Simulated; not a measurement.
Consider the ligand exchange at the Si–C bond: `O[SiH2]CCl` + `[NH2][GeH2][OH]` → `O[SiH2][NH][GeH2][OH]` + `CCl`.

Gas-phase electronic energies from the program, PBE0-D4/def2-TZVP geometries. CBS: MP2 limit from def2 TZ/QZ plus the TZ coupled-cluster correction, frozen cores. This one scheme is used for every species. For Ge outer-core shells are correlated without core-valence functions, which leaves a few kJ/mol of doubt a bond. Scalar relativity is left out up to krypton. Each species was taken in one conformer, which may not be the lowest.

```tsv
species	CCSD/def2-TZVPP energy (Eh)
`O[SiH2]CCl`	-864.97431
`[NH2][GeH2][OH]`	-2208.42479
`O[SiH2][NH][GeH2][OH]`	-2573.88849
`CCl`	-499.54515
```

Task: Work out ΔE.

Result: ΔE = (-2573.88849) + (-499.54515) − (-864.97431) − (-2208.42479) = -0.03454 Eh = -90.7 kJ/mol. CCSD(T)/CBS gives -88.9 kJ/mol.

Largest T1 diagnostic among the species: 0.012.

The D4 term adds −4.9 kJ/mol with B3LYP and −2.8 kJ/mol with PBE0; it sums over pairs of atoms, weighted by their polarisabilities, and B3LYP, whose exchange is more repulsive, gets the larger term. From PBE to PBE0 (25 % exact exchange), in def2-TZVPP and without D4, ΔE moves by −4.0 kJ/mol.

B3LYP here is the variant with VWN-RPA as its local correlation; programs differ in this.

Wall times of runs on species here (5 to 12 atoms): PBE0-D4/def2-TZVPP single point (4 runs), 1.3 to 4 s each on 2 threads, plus one NVIDIA H100 GPU for one of the runs; PBE0-D4/def2-TZVP vibrational analysis (3 runs), 16 s to 2.3 min each on 2 threads. They ran on AMD EPYC 7R13 or Arm Neoverse V1 (where recorded). Some hosts and some GPUs were shared with other jobs. The program was a development build.
